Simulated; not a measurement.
MnH(CO)5 (C₅HMnO₅), relaxed as a singlet with RKS PBE-D4/def2-SVP, starting from the GFN2-xTB geometry. Force threshold 0.03 eV/Å.

The restricted singlet is unstable towards broken spin symmetry in Hartree–Fock (as tested in another run); at PBE-D4/def2-SVP this wasn't settled.

Start:

```tsv
atom	x (Å)	y (Å)	z (Å)
Mn1	0.098	-0.146	-0.135
H2	0.779	-1.157	-1.058
C3	-0.699	1.035	0.938
O4	-1.207	1.790	1.620
C5	1.731	0.257	0.524
O6	2.744	0.534	0.965
C7	-1.478	-0.640	-0.867
O8	-2.488	-0.929	-1.307
C9	-0.061	-1.465	1.091
O10	-0.176	-2.271	1.886
C11	0.316	1.092	-1.432
O12	0.439	1.900	-2.225
```

| step | energy (eV) | largest force component (eV/Å) | SCF passes |
| --- | --- | --- | --- |
| 1 | -46721.6328 | 2.674 | 36 |
| 2 | -46721.9092 | 0.498 | 31 |
| 3 | -46721.9485 | 0.453 | 32 |
| 4 | -46721.9692 | 0.033 | 23 |
| 5 | -46721.9694 | 0.096 | 23 |
| 6 | -46721.9698 | 0.012 | 25 |

Force components are those of the run's own axes.

End:

Cartesian coordinates in Å:
```
Mn 0.020 -0.030 -0.027
H 0.724 -1.072 -0.977
C -0.799 1.183 1.077
O -1.316 1.949 1.775
C 1.742 0.265 0.530
O 2.844 0.414 0.847
C -1.489 -0.640 -0.872
O -2.409 -1.058 -1.433
C -0.066 -1.473 1.102
O -0.095 -2.411 1.776
C 0.317 1.101 -1.440
O 0.527 1.773 -2.357
```

By distances, no bond broke or formed. The bond that changes most is Mn1–C3, from 1.78 to 1.83 Å (atoms count from 1).

No frequencies were taken in this run, so the end may be a saddle point.

It took 7.5 s on 4 threads of Intel Xeon 6975P-C on a shared host.
